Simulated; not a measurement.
Isolated molecules relaxed with PBE0-D4/def2-TZVP; ΔE leaves out vibrations. CCSD(T)/CBS adds triple-zeta CCSD(T) − MP2 to the extrapolated MP2 energy (def2 sets, frozen cores). This one scheme is used for every species. One conformer a species, not always the lowest.

Reaction (ligand exchange at the Si–C bond): `C[SiH2]C(F)(F)F` + `BN[SiH3]` → `BN([SiH3])[SiH2]C` + trifluoromethane

```
             level  ΔE (kJ/mol)
      MP2/def2-SVP        -79.5
SCS-MP2/def2-TZVPP        -81.9
   CCSD/def2-TZVPP        -78.4
     HF/def2-QZVPP        -81.6
```

Question: What does CCSD(T)/CBS give? (Best estimate.)

Answer: the program gave: -74.9 kJ/mol. The listed levels differ from it by -4.6, -7.0, -3.5, -6.7 kJ/mol.

Largest T1 diagnostic among the species: 0.012.

From BLYP to BHLYP (50 % exact exchange), in def2-TZVPP and without D4, ΔE moves by −19.0 kJ/mol. Leaving LDA and LC-ωPBE aside and taking each functional with its dispersion term where it has one, the values, not all of them listed here, spread over 18.4 kJ/mol, from BHLYP-D4 to PBE-D4. LDA lies −5.6 kJ/mol from PBE without D4.

CCSD(T)/CBS has its own doubt, a few kJ/mol and more with outer-core shells, so smaller differences from it don't rank the levels.

Wall times of runs on species here: PBE0-D4/def2-TZVP vibrational analysis (4 runs), 11 s to 3.1 min each. They ran on 2 to 4 threads of various AMD EPYC and Arm Neoverse processors, plus one NVIDIA H100 GPU for one of the runs. Shared hosts and GPUs; development build.
